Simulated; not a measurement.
The numbers below are computed, except where a source is named.
Species: the americium ion Am3+. Configuration: [Rn] 5f6.

Code: a radial shooting solver on a logarithmic mesh with Libxc functionals. Model: Dirac Kohn-Sham, BLYP, spin-unpolarised, spherical densities, finite nucleus; open shells fill j = l - 1/2 first; Fermi nuclear charge, rms radius 5.9048 fm.

Energy parts (hartree):
part                       energy
total                 -30496.0565
kinetic                37961.8194
electron-nucleus      -79184.5522
Hartree                11235.3632
exchange-correlation    -508.6868

Orbitals (lengths in bohr, moments of r in powers of bohr; <r^-3> diverges for s and p1/2; r(90%) holds 90 % of the orbital's charge):
| orbital | occ. | eigenvalue (hartree) | <r> | r(90%) | <r^4> | <r^-3> | small-component weight |
|---|---|---|---|---|---|---|---|
| 1s1/2 | 2 | -4597.862 | 0.01302 | 0.0242 | 1.652e-07 | - | 1.37e-01 |
| 2s1/2 | 2 | -870.1454 | 0.05379 | 0.0853 | 0.00002204 | - | 3.26e-02 |
| 2p1/2 | 2 | -841.1267 | 0.04333 | 0.0737 | 0.00001244 | - | 3.28e-02 |
| 2p3/2 | 4 | -675.9335 | 0.05397 | 0.0878 | 0.00002483 | 39740 | 2.73e-02 |
| 3s1/2 | 2 | -222.6277 | 0.1402 | 0.207 | 0.0007824 | - | 1.12e-02 |
| 3p1/2 | 2 | -209.1576 | 0.1314 | 0.199 | 0.0006579 | - | 1.12e-02 |
| 3p3/2 | 4 | -170.7768 | 0.1505 | 0.226 | 0.001087 | 9996 | 9.60e-03 |
| 3d3/2 | 4 | -149.2673 | 0.1295 | 0.201 | 0.0006822 | 1785 | 9.50e-03 |
| 3d5/2 | 6 | -141.6206 | 0.1351 | 0.209 | 0.0007862 | 1347 | 9.10e-03 |
| 4s1/2 | 2 | -58.47511 | 0.3039 | 0.435 | 0.01562 | - | 4.13e-03 |
| 4p1/2 | 2 | -52.29579 | 0.3015 | 0.437 | 0.01574 | - | 4.03e-03 |
| 4p3/2 | 4 | -42.12650 | 0.3388 | 0.489 | 0.02474 | 2685 | 3.41e-03 |
| 4d3/2 | 4 | -32.25039 | 0.3342 | 0.495 | 0.02546 | 453.0 | 3.20e-03 |
| 4d5/2 | 6 | -30.39967 | 0.3452 | 0.510 | 0.02879 | 332.3 | 3.05e-03 |
| 4f5/2 | 6 | -17.39912 | 0.3313 | 0.512 | 0.02900 | 83.72 | 2.71e-03 |
| 4f7/2 | 8 | -16.90354 | 0.3367 | 0.519 | 0.03076 | 78.02 | 2.65e-03 |
| 5s1/2 | 2 | -13.89512 | 0.6269 | 0.884 | 0.2704 | - | 1.37e-03 |
| 5p1/2 | 2 | -11.42716 | 0.6492 | 0.923 | 0.3193 | - | 1.27e-03 |
| 5p3/2 | 4 | -8.92258 | 0.7288 | 1.04 | 0.5072 | 658.2 | 1.05e-03 |
| 5d3/2 | 4 | -5.29007 | 0.8080 | 1.17 | 0.8280 | 93.23 | 8.52e-04 |
| 5d5/2 | 6 | -4.91644 | 0.8358 | 1.22 | 0.9501 | 67.29 | 8.03e-04 |
| 6s1/2 | 2 | -2.82067 | 1.374 | 1.95 | 6.352 | - | 3.37e-04 |
| 6p1/2 | 2 | -2.08974 | 1.524 | 2.19 | 9.979 | - | 2.72e-04 |
| 6p3/2 | 4 | -1.67346 | 1.754 | 2.52 | 17.50 | 104.7 | 2.06e-04 |
| 5f5/2 | 6 | -1.08279 | 1.240 | 1.98 | 7.057 | 8.277 | 3.94e-04 |
| 5f7/2 | 0 | -1.03639 | 1.273 | 2.04 | 7.963 | 7.496 | 3.76e-04 |
| 6d3/2 | 0 | -0.86041 | 2.419 | 3.57 | 68.47 | 8.538 | 1.03e-04 |
| 7s1/2 | 0 | -0.84852 | 3.154 | 4.43 | 168.3 | - | 6.90e-05 |
| 6d5/2 | 0 | -0.82677 | 2.511 | 3.70 | 78.80 | 6.048 | 9.56e-05 |

The highest occupied level is 5f5/2 at -29.464 eV. Summed over all electrons, <r^2> = 50.87 bohr^2, which gives a Langevin (diamagnetic) susceptibility term of -40.3 x 10^-6 cm^3/mol. The density falls to 0.001 e/bohr^3 at r = 3.51 bohr. The electron density at the nucleus is 7.885e+06 e/bohr^3. For comparison, the ionisation energy in NIST's Atomic Spectra Database is 36.8 eV (semi-empirical). In exact Kohn-Sham theory the highest level is minus the ionisation energy, but local and semilocal functionals leave it too shallow, through self-interaction and a potential that decays too fast; potentials with the right tail come closer.

Beside tabulated values, note that spin-unpolarised runs miss the spin-polarisation part of the exchange energy of open shells.

The run behind this took 0.28 s (wall time) on one thread (processor not recorded).
